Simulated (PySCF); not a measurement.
Isomers of [C6H7O2]- (charge -1), one GFN2-xTB conformer each. Single-point energies are computed at PBE0/pcSseg-1 (PySCF, gas phase, no added dispersion term), electronic only.

Question: Rank them by PBE0/pcSseg-1 energy, lowest first (kJ/mol).
A. `[O:1]=[C:2]1[CH:3]=[C:4]([O-:5])[CH2:6][CH2:7][CH2:8]1` (charge -1) with O1–C2–C3–C4 -179°, C3–C4–C6–C7 -29°, C4–C6–C7–C8 57°, C6–C7–C8–C2 -57°
B. `[CH2:1]=[CH:2][CH2:3]/[CH:4]=[CH:5]\[C:6](=[O:7])[O-:8]` (charge -1) with C1–C2–C3–C4 127°, C2–C3–C4–C5 119°, C4–C5–C6–O7 5°
C. `[CH2:1]=[CH:2][C:3](=[CH2:4])[CH2:5][C:6](=[O:7])[O-:8]` (charge -1) with C1–C2–C3–C4 164°, C2–C3–C5–C6 80°, C3–C5–C6–O7 -103°
D. `CC=C=C(C)C(=O)[O-]`

Answer: A (0.0), C (110.6), B (117.8), D (149.8).

Neighbours under 21 kJ/mol apart (C=CC(=C)CC(=O)[O-] and C=CC/C=C\C(=O)[O-]) can change places with a better method, another conformer or zero-point energy. GFN2-xTB itself gives, in the same order: 0.0, 119.7, 149.9, 139.8. Both levels put the same isomer lowest; measured from each level's own lowest isomer, the values differ by up to 32.1 kJ/mol (C=CC/C=C\C(=O)[O-]: 149.9 against 117.8).

Timing: 4 timed runs behind this (PBE0/pcSseg-1 NMR shielding; inputs of 15 atoms) took 17 to 82 s of wall time each, on one thread of various Arm Neoverse and Intel Xeon processors (where recorded). Some hosts were shared with other jobs.
